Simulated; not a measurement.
Species: Lu8+. Configuration: [Kr] 4d10 4f(5/2: 6, 7/2: 5) 5s2 5p(1/2: 2, 3/2: 2) (not the ground configuration).

Calculated with a radial shooting solver on a logarithmic mesh with Libxc functionals: Dirac Kohn-Sham, relativistic LDA (MacDonald-Vosko exchange, VWN5 correlation), spin-unpolarised, spherical densities, finite nucleus; Fermi nuclear charge, rms radius 5.37 fm.

Energy parts (eV):
total: -395244.17
kinetic: 438925.85
electron-nucleus: -973489.10
Hartree: 146406.69
exchange-correlation: -7087.61

Orbitals (lengths in bohr, moments of r in powers of bohr; r(90%) holds 90 % of the orbital's charge):
orbital,occ.,eigenvalue (eV),<1/r>,r(90%),small-component weight
1s1/2,2,-62857.41,81.80,0.0353,7.06e-02
2s1/2,2,-10827.13,19.80,0.127,1.59e-02
2p1/2,2,-10352.25,19.78,0.112,1.60e-02
2p3/2,4,-9248.629,16.91,0.122,1.46e-02
3s1/2,2,-2567.314,7.264,0.313,5.18e-03
3p1/2,2,-2354.987,7.186,0.305,5.13e-03
3p3/2,4,-2119.437,6.447,0.324,4.73e-03
3d3/2,4,-1755.653,6.342,0.296,4.62e-03
3d5/2,6,-1703.952,6.164,0.302,4.50e-03
4s1/2,2,-624.0733,3.062,0.686,1.71e-03
4p1/2,2,-537.0963,2.957,0.703,1.62e-03
4p3/2,4,-482.4889,2.700,0.749,1.47e-03
4d3/2,4,-338.2681,2.493,0.800,1.29e-03
4d5/2,6,-328.1000,2.431,0.816,1.25e-03
4f5/2,6,-148.3971,2.012,1.01,8.94e-04
4f7/2,5,-146.5780,1.989,1.02,8.79e-04
5s1/2,2,-182.2279,1.259,1.52,4.34e-04
5p1/2,2,-154.3505,1.163,1.64,3.81e-04
5p3/2,2,-144.3452,1.084,1.73,3.46e-04

The highest occupied level is 5p3/2 at -144.35 eV. The electron density at the nucleus is 1.096e+06 e/bohr^3. Summed over all electrons, <r^2> = 20.59 bohr^2, which gives a Langevin (diamagnetic) susceptibility term of -16.3 x 10^-6 cm^3/mol. The density falls to 0.001 e/bohr^3 at r = 2.49 bohr.

Run time: the run behind this took 0.14 s on one thread (processor not recorded).
